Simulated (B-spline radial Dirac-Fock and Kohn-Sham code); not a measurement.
## X-ray scattering factor of Ds³⁶⁺

System: Ds³⁶⁺, configuration [Xe] 4f14 5d6 (predicted ground configuration).

Input of the calculation (task.json; shells as n, l, electrons):

```json
{"items": [{
  "Z": 110,
  "q": 36,
  "cfg": [[1, 0, 2], [2, 0, 2], [2, 1, 6], [3, 0, 2], [3, 1, 6], [3, 2, 10], [4, 0, 2], [4, 1, 6], [4, 2, 10], [4, 3, 14], [5, 0, 2], [5, 1, 6], [5, 2, 6]],
  "A": 282,
  "rrms": 6.0522,
  "do": ["scatter"],
  "s": [0.0, 0.04, 0.05, 0.07, 0.08, 0.1, 0.12, 0.14, 0.17, 0.21, 0.26, 0.31, 0.38, 0.46, 0.56, 0.68, 0.83, 1.0, 1.22, 1.48, 1.8, 2.18, 2.65],
  "pz": [0, 0.1, 0.2, 0.3, 0.4, 0.5, 0.6, 0.8, 1.0, 1.2, 1.4, 1.6, 1.8, 2.0, 2.5, 3.0, 4.0, 5.0, 7.0, 10.0, 15.0, 20.0, 30.0, 40.0, 60.0, 100.0],
  "hv_scatter": [1000, 5000, 8047.8, 17479.3, 20000, 30000, 200000, 500000]
}]}
```

Command: `python xray_run.py task.json out`

Method: Dirac-Fock densities. Computed with a radial finite-basis atomic code. f₀ is the Fourier transform of the spherical electron density, S the Waller-Hartree incoherent function, and s = sin θ/λ.

| s (Å⁻¹) | f₀ | S |
| --- | --- | --- |
| 0 | 74.000 | 0.000 |
| 0.04 | 73.919 | 0.067 |
| 0.05 | 73.873 | 0.104 |
| 0.07 | 73.751 | 0.203 |
| 0.08 | 73.676 | 0.265 |
| 0.1 | 73.494 | 0.412 |
| 0.12 | 73.274 | 0.590 |
| 0.14 | 73.015 | 0.798 |
| 0.17 | 72.556 | 1.163 |
| 0.21 | 71.819 | 1.742 |
| 0.26 | 70.706 | 2.597 |
| 0.31 | 69.401 | 3.573 |
| 0.38 | 67.294 | 5.092 |
| 0.46 | 64.568 | 6.965 |
| 0.56 | 60.840 | 9.391 |
| 0.68 | 56.160 | 12.286 |
| 0.83 | 50.414 | 15.774 |
| 1 | 44.487 | 19.523 |
| 1.22 | 38.080 | 24.022 |
| 1.48 | 32.193 | 28.668 |
| 1.8 | 26.661 | 33.348 |
| 2.18 | 21.646 | 37.926 |
| 2.65 | 17.304 | 42.839 |

f₀ starts at the number of electrons, 74, and has fallen to half at s ≈ 1.27 Å⁻¹. The sum of ⟨r²⟩ over the electrons is 6.905 bohr².
